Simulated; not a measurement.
Consider the ligand exchange at a Ga–C bond: `[CH3][Ga]([CH3])[C]#N` + `CN(C)N` → `CN(C)[NH][Ga]([CH3])[CH3]` + `C#N`.

Calculated with an electronic-structure code (gas phase, PBE0-D4/def2-TZVP geometries, no zero-point term in ΔE). CCSD(T)/CBS adds triple-zeta CCSD(T) − MP2 to the extrapolated MP2 energy (def2 sets, frozen cores). This one scheme is used for every species. Functionals use def2-TZVPP. B3LYP here is the variant with VWN-RPA as its local correlation; programs differ in this. For Ga outer-core shells are correlated without core-valence functions, which leaves a few kJ/mol of doubt a bond. Scalar relativity is left out up to krypton. One conformer a species, not always the lowest.

`[CH3][Ga]([CH3])[C]#N`:

```xyz
11

C    -0.639   -1.300    1.199
Ga   -0.105   -0.008   -0.163
C     1.295    1.351   -0.180
C    -1.171   -0.092   -1.819
N    -1.795   -0.140   -2.789
H    -0.033   -1.228    2.103
H    -1.689   -1.144    1.462
H    -0.557   -2.313    0.798
H     0.850    2.335   -0.349
H     1.865    1.375    0.749
H     1.980    1.164   -1.011
```

`CN(C)N`:

Z-matrix (Å, degrees):
```
C
N 1 1.443
H 1 1.092 2 109.5
H 1 1.105 2 112.6 3 -120.2
H 1 1.089 2 109.1 3 119.4
C 2 1.444 1 111.9 3 59.5
N 2 1.411 1 109.0 3 -175.3
H 6 1.092 2 110.0 1 -57.9
H 6 1.107 2 112.3 1 62.6
H 6 1.092 2 109.8 1 -176.8
H 7 1.024 2 110.5 1 -82.6
H 7 1.013 2 108.2 1 160.0
```

`CN(C)[NH][Ga]([CH3])[CH3]`:

Cartesian coordinates in Å:
```
C 1.640 -0.568 1.743
N 0.816 0.392 1.045
C 1.358 1.728 1.138
N 0.633 0.018 -0.292
Ga -1.008 -0.394 -0.999
C -0.992 -0.887 -2.903
C -2.530 -0.289 0.231
H 1.173 -1.551 1.692
H 2.655 -0.644 1.310
H 1.738 -0.278 2.793
H 0.683 2.427 0.643
H 2.353 1.811 0.663
H 1.456 2.015 2.188
H 1.504 -0.008 -0.820
H 0.019 -0.869 -3.315
H -1.610 -0.198 -3.484
H -1.403 -1.889 -3.047
H -2.989 -1.272 0.366
H -3.304 0.380 -0.153
H -2.191 0.076 1.201
```

`C#N`:

Z-matrix (Å, degrees):
```
C
N 1 1.146
H 1 1.069 2 180.0
```

| level | ΔE (kJ/mol) | difference from CCSD(T)/CBS |
| --- | --- | --- |
| PBE-D4 | 7.5 | 1.2 |
| ωB97M-V | 14.5 | 8.2 |
| B2PLYP | 12.5 | 6.2 |
| PBE | 14.3 | 8.0 |
| r2SCAN | 13.0 | 6.7 |
| PBE0 | 19.3 | 13.0 |
| B3LYP | 17.4 | 11.1 |
| HF/def2-TZVPP | 32.7 | 26.4 |
| MP2/def2-TZVPP | 5.9 | -0.4 |
| CCSD(T)/def2-TZVPP | 8.5 | 2.2 |
| CCSD(T)/CBS | 6.3 | 0 |

Largest T1 diagnostic among the species: 0.014.

In def2-TZVPP, CCSD(T) changes the Hartree–Fock value by −24.2 kJ/mol (the triples alone add −3.3 kJ/mol) and MP2 changes it by −26.8 kJ/mol. The D4 term adds −10.2 kJ/mol with B3LYP and −6.3 kJ/mol with PBE0; it sums over pairs of atoms, weighted by their polarisabilities, and B3LYP, whose exchange is more repulsive, gets the larger term.

CCSD(T)/CBS has its own doubt, a few kJ/mol and more with outer-core shells, so smaller differences from it don't rank the levels.

Wall-clock times of runs on species here (3 to 20 atoms): PBE0-D4/def2-TZVPP single point (4 runs), 0.3 to 7 s each on 2 threads, plus one NVIDIA H100 GPU for one of the runs; PBE-D4/def2-TZVPP single point (4 runs), 0.35 to 4.4 s each on 2 threads, plus one NVIDIA H100 GPU for one of the runs; B97M-V/def2-TZVPP single point (3 runs), 0.85 to 18 s each on 2 threads, plus one NVIDIA H100 GPU for one of the runs; CCSD(T)/def2-TZVPP single point (4 runs), 0.6 to 29 s each on 2 threads, plus one NVIDIA H100 GPU for 3 of the runs; PBE0-D4/def2-TZVP relaxation (4 runs), 1.3 to 57 s each on 2 threads, plus one NVIDIA H100 GPU for 3 of the runs; PBE0-D4/def2-TZVP vibrational analysis (2 runs), 3.6 to 83 s each on 2 threads, plus one NVIDIA H100 GPU for one of the runs. The processor was AMD EPYC 7R13 (where recorded). Some hosts and some GPUs were shared, and the program was a development build.
